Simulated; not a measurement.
Nd4+, 56 electrons, occupied as [Xe] 4f2.

Method: scalar-relativistic Kohn-Sham, OLYP, spin-unpolarised, spherical densities, finite nucleus; Fermi nuclear charge, rms radius 4.9123 fm; computed with a radial shooting solver on a logarithmic mesh with Libxc functionals.

Energy parts (hartree):
| part | energy |
|---|---|
| total | -9624.1007 |
| kinetic | 10242.3609 |
| electron-nucleus | -23268.2991 |
| Hartree | 3625.8748 |
| exchange-correlation | -224.0373 |

Orbitals (lengths in bohr, moments of r in powers of bohr; <r^-3> diverges for s and p1/2):
orbital  occ.  eigenvalue (hartree)  <r^-3>
1s          2             -1596.567       -
2s          2             -260.0457       -
2p          6             -232.7123    9013
3s          2             -58.01788       -
3p          6             -49.39618    1836
3d         10             -37.44255   250.9
4s          2             -13.07331       -
4p          6             -10.23228   405.6
4d         10              -6.18872   46.29
5s          2              -3.05970       -
5p          6              -2.30522   67.28
4f          2              -1.84671   6.188

The highest occupied level is 4f at -50.251 eV. The electron density at the nucleus is 4.724e+05 e/bohr^3 (large components only). The density falls to 0.001 e/bohr^3 at r = 3.23 bohr.

Run time: the calculation behind this took 0.13 s of wall time on one thread (processor not recorded).
